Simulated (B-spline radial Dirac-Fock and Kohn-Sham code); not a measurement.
## Am: non-radiative channels of the M4 vacancy

System: the Am atom, configuration [Rn] 5f9 (an excited configuration).

Model: one-electron (LDA, Dirac) transition rates at Dirac-Fock energies. Program: a radial finite-basis atomic code. Kinetic energies are configuration averages from the vacuum level; the two-hole energies are estimated from single-hole states.

```
transition  kinetic energy (eV)  width (meV)  share (%)
   M4-M5O4                76.42          193        4.9
   M4-M5O6                199.6          106        2.7
   M4-N1N4               1564.3          109        2.8
   M4-N2N4               1747.1         98.7        2.5
   M4-N1N6               1987.6         66.2        1.7
   M4-N3N4               2021.7          186        4.7
   M4-N2N6               2167.4         51.3        1.3
   M4-N2N7               2178.6         28.8        0.7
   M4-N4N4               2304.6          175        4.5
   M4-N4N5               2354.9          341        8.7
   M4-N4N6               2732.2          219        5.6
   M4-N4N7               2741.7          256        6.5
   M4-N5N6               2779.8          263        6.7
   M4-N4O3               2973.6         44.1        1.1
   M4-N4O4               3084.1         57.7        1.5
   M4-N4O5               3093.7         65.7        1.7
   M4-N5O4               3134.1         44.8        1.1
   M4-N6N6               3154.0          259        6.6
   M4-N6N7               3166.0          742       18.9
   M4-N6O4               3509.1         31.8        0.8
   M4-N6O5               3519.0         47.8        1.2
   M4-N7O4               3521.8         30.3        0.8
   M4-N6O7               3633.2         36.8        0.9
   M4-N7O6               3644.4         31.1        0.8
```

The listed channels hold 89 % of the non-radiative rate. Summed by principal shells, of 3.93 eV in all: MNN 73.9 %, MNO 15.7 %, MMO 8.6 %, MOO 0.9 %, MNP 0.6 %, MMP 0.2 %.

Values without a named source are computed, but for edge energies of neutral atoms, which are taken from tables.
